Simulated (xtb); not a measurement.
F$_{3}$In, triplet, geometry from GFN2-xTB (such geometries of metal compounds can be far from the true shape) (a higher spin typed on purpose: for a closed-shell molecule this is an excited state).

Input for xtb:
```
$ xtb mol.xyz --gfn 1 --uhf 2 --etemp 5000 --json

# file mol.xyz
4

In    -0.00000000    -0.00000000    -0.00000000
F     -1.99079778    -1.21099599     0.03539377
F      0.01794243     2.18957193    -0.79780488
F      1.97285535    -0.97857595     0.76241111
```

Problem. What does this run give for the total energy (a free energy at this electronic temperature), dipole moment, partial charges in atom order?

Solution. 
```
Property                                                                                      Value
-----------------------------------------------------------  --------------------------------------
total energy (a free energy at this electronic temperature)                            -460.1774 eV
dipole moment                                                                                0.00 D
partial charges in atom order                                In1 0.66, F2 -0.22, F3 -0.22, F4 -0.22
```
